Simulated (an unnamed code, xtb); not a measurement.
# C3H4FGeNO: 6 structures ranked

6 gas-phase structures of C3H4FGeNO, from a drawn sample of its isomers (lower ones may exist). Each was relaxed with GFN2-xTB:

A. `Fc1co[c]([GeH3])n1`, a singlet
B. `Fc1n[c]([GeH3])co1`, a singlet
C. `Fc1nco[c]1[GeH3]`, a singlet
D. `Fc1ocn[c]1[GeH3]`, a singlet
E. `Fc1nc[c]([GeH3])o1`, a singlet
F. `Fc1cn[c]([GeH3])o1`, a singlet

Q: Make a reasoned guess at their ranking by r2SCAN-D4/def2-SVP single-point energy.

A: Calculated order at r2SCAN-D4/def2-SVP: E (0.0), C (0.9), B (1.4), A (2.7), D (4.4), F (4.8) kcal/mol. Less than 1 kcal/mol parts E and C; C and B; D and F, so the order within those pairs means little.

Energies above the lowest of each column, in kcal/mol; the last columns are at B3LYP/def2-SVP geometries:

| structure | GFN2-xTB | HF/STO-3G | r2SCAN-D4/def2-SVP | B3LYP/def2-SVP | CCSD(T)/def2-SVP + ΔMP2/def2-TZVPP |
| --- | --- | --- | --- | --- | --- |
| E | 0.0 | 0.0 | 0.0 | 0.0 | 0.0 |
| C | 0.8 | 1.8 | 0.9 | 0.8 | 1.4 |
| B | 1.4 | 1.4 | 1.4 | 1.0 | 0.7 |
| A | 0.4 | 1.8 | 2.7 | 2.7 | 3.4 |
| D | 3.4 | 1.9 | 4.4 | 3.8 | 3.8 |
| F | 1.7 | 0.5 | 4.8 | 4.3 | 4.8 |

Every level run on E puts it lowest or level with the lowest. CCSD(T)/def2-SVP + ΔMP2/def2-TZVPP orders those it was run on as E (0.0), B (0.7), C (1.4), A (3.4), D (3.8), F (4.8) kcal/mol. Less than 1 kcal/mol parts E and B; B and C; A and D; D and F, so the order within those pairs means little. ΔMP2 is the change of the MP2 energy from the smaller to the larger basis.

Over these structures GFN2-xTB departs from r2SCAN-D4/def2-SVP by 1.1 kcal/mol on average once a common shift is removed. The r2SCAN-D4/def2-SVP energy: about 4.7 s on a shared host (unnamed code, xtb 6.7.1).

Hardware for the timed runs behind this: 2 threads of Intel Xeon at 2.5 GHz (Skylake/Cascade Lake). The machines were shared with other jobs.
